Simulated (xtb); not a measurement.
xtb input (GFN2-xTB):

```bash
xtb mol.xyz --gfn 2 --sp --chrg 0 --uhf 0
```
mol.xyz:
```
6

N      0.12844904     1.02940642    -0.63494246
H     -0.20449131     0.91429197    -1.58578061
H     -0.39642999     1.78628645    -0.21088064
H      1.10152442     1.31131656    -0.67789342
F     -0.15013623    -1.20321022     0.74214542
H     -0.04852034    -0.38884796     0.23984315
```

Output:

```
           -------------------------------------------------
          |                Calculation Setup                |
           -------------------------------------------------

molecular fragmentation (1/2 indicates fragments):
111122
# atoms in fragment 1/2:     4     2
 fragment masses (1/2) :       17.03       20.01
CMA distance (Bohr)    :   5.015
constraining FC (au)   :  0.0500

           -------------------------------------------------
          |                 G F N 2 - x T B                 |
           -------------------------------------------------

        Reference                      10.1021/acs.jctc.8b01176
      * Hamiltonian:
        H0-scaling (s, p, d)           1.850000    2.230000    2.230000
        zeta-weighting                 0.500000
      * Dispersion:
        s8                             2.700000
        a1                             0.520000
        a2                             5.000000
        s9                             5.000000
      * Repulsion:
        kExp                           1.500000    1.000000
        rExp                           1.000000
      * Coulomb:
        alpha                          2.000000
        third order                    shell-resolved
        anisotropic                    true
        a3                             3.000000
        a5                             4.000000
        cn-shift                       1.200000
        cn-exp                         4.000000
        max-rad                        5.000000

          ...................................................
          :                      SETUP                      :
          :.................................................:
          :  # basis functions                  12          :
          :  # atomic orbitals                  12          :
          :  # shells                            8          :
          :  # electrons                        16          :
          :  max. iterations                   250          :
          :  Hamiltonian                  GFN2-xTB          :
          :  restarted?                      false          :
          :  GBSA solvation                  false          :
          :  PC potential                    false          :
          :  electronic temp.          300.0000000     K    :
          :  accuracy                    1.0000000          :
          :  -> integral cutoff          0.2500000E+02      :
          :  -> integral neglect         0.1000000E-07      :
          :  -> SCF convergence          0.1000000E-05 Eh   :
          :  -> wf. convergence          0.1000000E-03 e    :
          :  Broyden damping             0.4000000          :
          :  net charge                          0          :
          :  unpaired electrons                  0          :
          ...................................................

 iter      E             dE          RMSdq      gap      omega  full diag
   1     -9.7120069 -0.971201E+01  0.427E+00   11.22       0.0  T
   2     -9.7390171 -0.270102E-01  0.187E+00   12.00       1.0  T
   3     -9.7400745 -0.105736E-02  0.837E-01   12.10       1.0  T
   4     -9.7401398 -0.653265E-04  0.981E-02   12.06       1.0  T
   5     -9.7401443 -0.452833E-05  0.215E-02   12.07       1.9  T
   6     -9.7401445 -0.159694E-06  0.679E-03   12.07       6.0  T
   7     -9.7401445 -0.474449E-07  0.549E-04   12.07      74.4  T
   8     -9.7401445 -0.161887E-09  0.201E-04   12.07     203.1  T

   *** convergence criteria satisfied after 8 iterations ***

         #    Occupation            Energy/Eh            Energy/eV
      -------------------------------------------------------------
         1        2.0000           -0.7343877             -19.9837
         2        2.0000           -0.6336443             -17.2423
         3        2.0000           -0.5403817             -14.7045
         4        2.0000           -0.5403817             -14.7045
         5        2.0000           -0.5027402             -13.6803
         6        2.0000           -0.4378347             -11.9141
         7        2.0000           -0.4378347             -11.9141
         8        2.0000           -0.4335385             -11.7972 (HOMO)
         9                          0.0100840               0.2744 (LUMO)
        10                          0.1764195               4.8006
        11                          0.1764195               4.8006
        12                          0.2439577               6.6384
      -------------------------------------------------------------
                  HL-Gap            0.4436225 Eh           12.0716 eV
             Fermi-level           -0.2117272 Eh           -5.7614 eV

 SCC (total)                   0 d,  0 h,  0 min,  0.003 sec
 SCC setup                      ...        0 min,  0.000 sec (  5.184%)
 Dispersion                     ...        0 min,  0.000 sec (  1.378%)
 classical contributions        ...        0 min,  0.000 sec (  0.911%)
 integral evaluation            ...        0 min,  0.000 sec (  8.060%)
 iterations                     ...        0 min,  0.002 sec ( 57.199%)
 molecular gradient             ...        0 min,  0.001 sec ( 19.348%)
 printout                       ...        0 min,  0.000 sec (  7.267%)

         :::::::::::::::::::::::::::::::::::::::::::::::::::::
         ::                     SUMMARY                     ::
         :::::::::::::::::::::::::::::::::::::::::::::::::::::
         :: total energy              -9.669921113567 Eh    ::
         :: gradient norm              0.007787679925 Eh/a0 ::
         :: HOMO-LUMO gap             12.071582941838 eV    ::
         ::.................................................::
         :: SCC energy                -9.740144469332 Eh    ::
         :: -> isotropic ES            0.037529111512 Eh    ::
         :: -> anisotropic ES         -0.001076898522 Eh    ::
         :: -> anisotropic XC          0.002623795546 Eh    ::
         :: -> dispersion             -0.000883485443 Eh    ::
         :: repulsion energy           0.070223355765 Eh    ::
         :: add. restraining           0.000000000000 Eh    ::
         :: total charge               0.000000000000 e     ::
         :::::::::::::::::::::::::::::::::::::::::::::::::::::

           -------------------------------------------------
          |                Property Printout                |
           -------------------------------------------------

    * Orbital Energies and Occupations

         #    Occupation            Energy/Eh            Energy/eV
      -------------------------------------------------------------
         1        2.0000           -0.7343877             -19.9837
         2        2.0000           -0.6336443             -17.2423
         3        2.0000           -0.5403817             -14.7045
         4        2.0000           -0.5403817             -14.7045
         5        2.0000           -0.5027402             -13.6803
         6        2.0000           -0.4378347             -11.9141
         7        2.0000           -0.4378347             -11.9141
         8        2.0000           -0.4335385             -11.7972 (HOMO)
         9                          0.0100840               0.2744 (LUMO)
        10                          0.1764195               4.8006
        11                          0.1764195               4.8006
        12                          0.2439577               6.6384
      -------------------------------------------------------------
                  HL-Gap            0.4436225 Eh           12.0716 eV
             Fermi-level           -0.2117272 Eh           -5.7614 eV

     #   Z          covCN         q      C6AA      α(0)
     1   7 N        2.588    -0.411    30.699     8.229
Note: The following floating-point exceptions are signalling: IEEE_DENORMAL
normal termination of xtb
     2   1 H        0.860     0.163     1.318     1.798
     3   1 H        0.860     0.163     1.318     1.798
     4   1 H        0.860     0.163     1.318     1.798
     5   9 F        0.739    -0.461    14.321     4.469
     6   1 H        0.747     0.384     0.526     1.145

 Mol. C6AA /au·bohr⁶  :        179.654330
 Mol. C8AA /au·bohr⁸  :       3116.241077
 Mol. α(0) /au        :         19.237119

Wiberg/Mayer (AO) data.
largest (>0.10) Wiberg bond orders for each atom

 ---------------------------------------------------------------------------
     #   Z sym  total        # sym  WBO       # sym  WBO       # sym  WBO
 ---------------------------------------------------------------------------
     1   7 N    3.067 --     4 H    0.972     2 H    0.972     3 H    0.972
                             6 H    0.109
     2   1 H    0.974 --     1 N    0.972
     3   1 H    0.974 --     1 N    0.972
     4   1 H    0.974 --     1 N    0.972
     5   9 F    0.788 --     6 H    0.744
     6   1 H    0.853 --     5 F    0.744     1 N    0.109
 ---------------------------------------------------------------------------

Topologies differ in total number of bonds
Writing topology from bond orders to xtbtopo.mol

molecular dipole:
                 x           y           z       tot (Debye)
 q only:        0.150       1.200      -0.740
   full:        0.217       1.739      -1.073       5.222
molecular quadrupole (traceless):
                xx          xy          yy          xz          yz          zz
 q only:        0.792      -0.220      -0.941       0.135       1.086       0.149
  q+dip:        0.601      -0.167      -0.714       0.103       0.824       0.113
   full:        0.721      -0.200      -0.857       0.123       0.989       0.136

           -------------------------------------------------
          | TOTAL ENERGY               -9.669921113567 Eh   |
          | GRADIENT NORM               0.007787679925 Eh/α |
          | HOMO-LUMO GAP              12.071582941838 eV   |
           -------------------------------------------------

------------------------------------------------------------------------
------------------------------------------------------------------------
 total:
 SCF:
```
